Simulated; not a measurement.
Values are calculated unless marked as measured or tabulated.
U3+, 89 electrons, occupied as [Rn] 5f3. Level of theory: scalar-relativistic Kohn-Sham, PBE, spin-unpolarised, spherical densities, finite nucleus; Fermi nuclear charge, rms radius 5.8571 fm (a radial shooting solver on a logarithmic mesh with Libxc functionals).

Radial electron density D(r) = 4 pi r^2 rho(r):

r (bohr)  D(r) (e/bohr)
0.001141          26.13
0.001522          37.34
0.002047          52.52
0.002752          71.39
0.00367           92.11
0.004934          112.9
0.006634          128.1
0.008849          132.8
0.0119            126.4
0.01599           117.3
0.02133           122.6
0.02868           150.5
0.03856           178.6
0.05143           171.5
0.06915           144.8
0.09297           156.2
0.124             172.9
0.1667            129.2
0.2241            108.0
0.2989            124.9
0.4019            83.67
0.5404            44.19
0.7207            36.96
0.969             22.85
1.303             12.74
1.738             7.833
2.336             2.907
3.141            0.4956
4.189           0.03757
5.632         0.0009984

D(r) has 4 maxima, at r = 0.00857, 0.0424, 0.118, 0.292 bohr, and minima at 0.0173, 0.0749, 0.209 bohr, inside which lie 1.85, 10.86, 30.08 electrons.

Time and hardware: the run behind this took 0.22 s of wall time on one thread (processor not recorded).
